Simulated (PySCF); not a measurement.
## Radial density of Cf (californium, neutral)

UHF, [Rn] 5f9 7s2 7p1, one real determinant (an excited configuration). Calculation: PySCF 2.14, in cc-pVDZ-X2C; scalar relativity by spin-free X2C-1e.

```tsv
r (bohr)	4πr²ρ (e/bohr)	4πr²(ρα − ρβ)
0.0111	136.2	0.0026
0.0186	130.8	0.0060
0.0313	187.7	0.0061
0.0526	171.4	0.0033
0.0886	175.3	0.1660
0.149	148.5	0.9566
0.251	140.5	1.2289
0.421	64.94	0.1465
0.709	43.86	4.5972
1.19	17.90	4.0214
2.01	4.603	0.5414
3.37	1.020	0.1804
5.67	0.3618	0.1871
9.54	0.02207	0.0208
```

Densities and radii are taken from the X2C orbitals without a picture-change correction, which distorts them close to the nucleus.

⟨L²⟩ = 26.76 against 42 for a pure I term, so this real determinant mixes terms. Spin-orbit coupling, absent here, splits the open shell strongly. ⟨S²⟩ = 12.23 against 12.00 shows spin contamination.
